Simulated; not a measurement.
Results of a calculation; reference values are marked as such.
Q: Ionisation of neutral mendelevium, [Rn] 5f13 7s2, to [Rn] 5f13 7s1 as the strength of local exchange is varied. Code: a radial shooting solver on a logarithmic mesh with Libxc functionals. Model: scalar-relativistic Kohn-Sham, Slater X-alpha exchange (alpha = 2/3 is LDA exchange), no correlation, spin-polarised, spherical densities, finite nucleus; open shells are filled with parallel spins first (spin-orbit coupling, left out, can overturn this in heavy ions); Fermi nuclear charge, rms radius 5.89 fm (estimated from 0.836 A^(1/3) + 0.57 fm).

| alpha | E(Md) (hartree) | exchange (hartree) | IE (eV) | -e of the level emptied (eV) | <r> of it (bohr) |
|---|---|---|---|---|---|
| 0.667 | -35580.7397 | -533.3218 | 5.769 | 3.397 (7s) | 3.877 |
| 0.831 | -35713.4318 | -667.1067 | 6.560 | 4.218 (7s) | 3.701 |
| 0.907 | -35775.1025 | -729.4556 | 6.947 | 4.625 (7s) | 3.626 |
| 0.976 | -35831.1911 | -786.2540 | 7.308 | 5.008 (7s) | 3.560 |
| ? | -35837.7002 | -792.8512 | 7.351 | 5.053 (7s) | 3.553 |

Which alpha was used in the last row?

A: alpha = 0.984. NIST Atomic Spectra Database: 6.6 +/- 0.07 eV (semi-empirical). The Delta-SCF value meets it near alpha = 0.83. Open shells are spherical and high-spin; term and fine-structure splittings are not resolved. Spin-orbit splitting is averaged out at the scalar-relativistic level.

Time and hardware: 10 timed runs behind this took 0.46 to 0.57 s of wall time each (median 0.49 s), on one thread (processor not recorded).
